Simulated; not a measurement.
Reactions of C₂H₄BFS, SMILES `C=C(F)BS`.

Calculated with an electronic-structure code (gas phase, PBE0-D4/def2-TZVP geometries, no zero-point term in ΔE). CCSD(T)/CBS adds triple-zeta CCSD(T) − MP2 to the extrapolated MP2 energy (def2 sets, frozen cores). This one scheme is used for every species. Each species was taken in one conformer, which may not be the lowest.

Problem. Order these by ΔE at CCSD(T)/CBS, lowest first. (An estimate is asked.)
A. `C=C(F)BS` + `FCS` → `FBS` + `C=C(F)CS`
B. `C=C(F)BS` + HCl → `SBCl` + `C=CF`
C. `C=C(F)BS` + `[AlH2][SiH2]S` → `SBS` + `C=C(F)[SiH2][AlH2]`
D. `C=C(F)BS` + `CC(C)BO` → `CC(C)BS` + `C=C(F)BO`
E. `C=C(F)BS` + `CCC` → `CCCBS` + `C=CF`
F. `C=C(F)BS` + CH₃SH → `C=C(F)CS` + `BS`
G. `C=C(F)BS` + H–F → `C=C(F)F` + `BS`
H. `C=C(F)BS` + H₂O → `OBS` + `C=CF`

Solution. A (-39.7 kcal/mol), H (-21.6 kcal/mol), B (-13.6 kcal/mol), D (-2.0 kcal/mol), C (+2.5 kcal/mol), E (+5.8 kcal/mol), F (+10.3 kcal/mol), G (+21.3 kcal/mol).

Largest T1 diagnostic: 0.015, for `BS`.

Wall-clock times of runs on species here: PBE0-D4/def2-TZVP vibrational analysis (19 runs), 0.8 s to 3.7 min each. They ran on 2 to 4 threads of various AMD EPYC, Arm Neoverse and Intel Xeon processors (where recorded). Some shared hosts; development build.
